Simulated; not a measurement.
Ionisation ladder of rhenium, from Re LXVII to Re LXXV. Each ion is in the ground configuration listed by NIST, and IE = E(next ion) - E(this ion), with E = 0 for the bare nucleus. Method: scalar-relativistic Kohn-Sham, LDA (Slater exchange, VWN5 correlation), spin-polarised, spherical densities, finite nucleus; open shells are filled with parallel spins first (spin-orbit coupling, left out, can overturn this in heavy ions); Fermi nuclear charge, rms radius 5.3698 fm; computed with a radial shooting solver on a logarithmic mesh with Libxc functionals.

Re LXVII: configuration [He] 2s2 2p5; E (hartree) -10774.1303; IE, Delta-SCF (eV) 16848.3; <r> HOMO (bohr) 0.0666; IE, NIST (eV) 16410; kind theory; error (eV) +438.3
Re LXVIII: configuration [He] 2s2 2p4; E (hartree) -10154.9676; IE, Delta-SCF (eV) 17176.7; <r> HOMO (bohr) 0.0663; IE, NIST (eV) 16780; kind theory; error (eV) +396.7
Re LXIX: configuration [He] 2s2 2p3; E (hartree) -9523.7365; IE, Delta-SCF (eV) 17620.8; <r> HOMO (bohr) 0.0658; IE, NIST (eV) 17120; kind theory; error (eV) +500.8
Re LXX: configuration [He] 2s2 2p2; E (hartree) -8876.1829; IE, Delta-SCF (eV) 17965.2; <r> HOMO (bohr) 0.0654; IE, NIST (eV) 19000; kind theory; error (eV) -1034.8
Re LXXI: configuration [He] 2s2 2p1; E (hartree) -8215.9729; IE, Delta-SCF (eV) 18303.0; <r> HOMO (bohr) 0.0650; IE, NIST (eV) 19420; kind theory; error (eV) -1117.0
Re LXXII: configuration [He] 2s2; E (hartree) -7543.3491; IE, Delta-SCF (eV) 19986.8; <r> HOMO (bohr) 0.0731; IE, NIST (eV) 19950; kind theory; error (eV) +36.8
Re LXXIII: configuration [He] 2s1; E (hartree) -6808.8490; IE, Delta-SCF (eV) 20325; <r> HOMO (bohr) 0.0728; IE, NIST (eV) 20297.4; kind theory; error (eV) +27.7
Re LXXIV: configuration [He]; E (hartree) -6061.9154; IE, Delta-SCF (eV) 81757; <r> HOMO (bohr) 0.0180; IE, NIST (eV) 81556.6; kind theory; error (eV) +200.0
Re LXXV: configuration 1s1; E (hartree) -3057.4177; IE, Delta-SCF (eV) 83197; <r> HOMO (bohr) 0.0179; IE, NIST (eV) 83162.4; kind theory; error (eV) +34.2

Reference values: NIST Atomic Spectra Database (exp. = measured, semi-emp. = semi-empirical, theory = theoretical value adopted there). The ionisation energy per charge of the ion left behind rises most, in proportion, at Re LXXIV ([He]), from 278.43 to 1104.8 eV. Open shells are spherical and high-spin; term and fine-structure splittings are not resolved. Spin-orbit splitting is averaged out at the scalar-relativistic level.

Cost: 9 timed runs behind this took 0.03 to 0.07 s of wall time each (median 0.06 s), on one thread (processor not recorded).
